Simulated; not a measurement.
Species: Lv. Configuration: [Rn] 5f14 6d10 7s1 7p4 7d1 (a chosen configuration; the ground configuration is not known).

Method: scalar-relativistic Kohn-Sham, LDA (Slater exchange, Perdew-Wang correlation), spin-unpolarised, spherical densities, finite nucleus; Fermi nuclear charge, rms radius 6.12 fm (estimated from 0.836 A^(1/3) + 0.57 fm); computed with a radial shooting solver on a logarithmic mesh with Libxc functionals.

Energy parts (hartree):
part                        energy
total                  -51619.6906
kinetic                 70640.5413
electron-nucleus      -139633.6084
Hartree                 18079.7954
exchange-correlation     -706.4191

Orbitals (lengths in bohr, moments of r in powers of bohr; r(max) is where P^2 peaks; r(90%) holds 90 % of the orbital's charge):
orbital  occ.  eigenvalue (hartree)       <r>      <r^2>    r(max)  r(90%)
1s          2             -7785.283  0.009139  0.0001235  0.004753  0.0176
2s          2             -1614.649   0.03844   0.001786   0.03189  0.0611
2p          6             -1180.249   0.03967   0.001944   0.03033  0.0654
3s          2             -437.0297    0.1009    0.01173   0.09309   0.149
3p          6             -321.7611    0.1118    0.01457    0.1030   0.168
3d         10             -256.9549    0.1037    0.01255   0.08572   0.160
4s          2             -127.5508    0.2151    0.05231    0.2067   0.308
4p          6             -90.31615    0.2448    0.06807    0.2349   0.353
4d         10             -65.72132    0.2532    0.07359    0.2380   0.372
4f         14             -43.57278    0.2393    0.06586    0.1997   0.363
5s          2             -34.73327    0.4214     0.1986    0.4098   0.592
5p          6             -22.17966    0.4927     0.2724    0.4750   0.696
5d         10             -13.08300    0.5531     0.3460    0.5213   0.794
5f         14              -4.85799    0.6400     0.4730    0.5661   0.955
6s          2              -7.26445    0.8406     0.7861    0.7994    1.18
6p          6              -3.70445     1.048      1.226    0.9727    1.48
6d         10              -1.19094     1.392      2.200     1.212    2.04
7s          1              -0.98613     1.916      4.101     1.722    2.73
7p          4              -0.33560     2.795      8.841     2.389    4.09
7d          1              -0.02633     7.422      66.66     5.304    12.0

The highest occupied level is 7d at -0.717 eV. Summed over all electrons, <r^2> = 151.6 bohr^2, which gives a Langevin (diamagnetic) susceptibility term of -120 x 10^-6 cm^3/mol. The electron density at the nucleus is 5.886e+07 e/bohr^3 (large components only). The density falls to 0.001 e/bohr^3 at r = 4.95 bohr.

The run behind this took 0.2 s of wall time on one thread of Arm Neoverse V2. The host was shared, so the time is rough.
